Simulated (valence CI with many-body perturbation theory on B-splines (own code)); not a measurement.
Questions on Rf³²⁺

Level of theory: configuration interaction combined with many-body perturbation theory (CI+MBPT): four valence electrons over a frozen Dirac-Fock core [Xe] 4f14, a basis of 7 s, 7 p, 8 d, 6 f, 4 g, 1 h functions for each j, with the one-electron correlation potential Σ1, the two-electron term Σ2, the three-electron term Σ3, Breit, model QED; selected CI, second order for the rest, scaled by the run's own slope (own B-spline code, finite nucleus).

No measured spectrum was set against this ion. As an estimate, large intervals hold to a few tenths of a per cent, small ones and those within an open d or f shell to about a per cent. Only levels of the ground parity were solved; by the run's estimate the other parity begins above the list, which can be wrong where configurations are misplaced.

Levels are named by their leading jj configuration (3d3/2^4 stands for four electrons in 3d with j = 3/2), which in mixed levels can hold well under half, so a name can repeat and another be missing.

Rates and lifetimes use the calculated energies. Strong lines usually hold to 10 to 20 %, long lifetimes can be off by a factor of two.

(1) What is the ground level?

(2) How well does LS coupling describe the low levels?

(3) Name the longest-lived excited levels whose lifetime is computed, and their main decay.

(4) What is the ionisation energy?

Results:

(1) (5d3/2^4) J=0, composition 61 % 5d⁴ ³P + 25 % 5d⁴ ⁵D + 15 % 5d⁴ ¹S.

(2) Among the lowest 20 levels the leading LS term, summed over configurations, holds 49 % on average. For single configurations the figures are 48 % in LS and 98 % in jj coupling. Terms mix most in the J = 4 level at 207890 cm⁻¹, where the leading one holds 28 %.

(3) (5d3/2^3 5d5/2) J=3 at 220110 cm⁻¹ lives 57.9 ms, mostly by M1 to (5d3/2^3 5d5/2) J=4. The lifetime of (5d3/2^3 5d5/2) J=4 is too uncertain to give, and may be longer.

(4) 1037.2 eV; NIST lists 1036 ± 4 eV (theoretical).

Time and hardware: the run behind this took 65 s of wall time on one thread of Arm Neoverse V2. The host was shared, so the time is rough.
